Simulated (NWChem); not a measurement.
```tsv
	SMILES	formula	geometry optimised at
A	[OH][Nb]([OH])([F])=[S]	NbH2SO2F	PBE0/def2-SVP
B	[TiH2]([OH])[OH]	TiH4O2	B3LYP/6-31G* (spherical d)
C	[SiH3][GaH2]	GaSiH5	PBE0/def2-SVP
D	[OH][Al]([Cl])[Cl]	AlHOCl2	PBE-D3(BJ)/def2-SVP
```

Problem. Rank by dipole moment, lowest first, as NWChem gives it at B3LYP/def2-SVP; def2 core potentials past Kr. Flexible species stand in one conformer each, which need not be the lowest.

Solution. C (0.16 D), D (1.86 D), A (2.50 D), B (3.94 D)
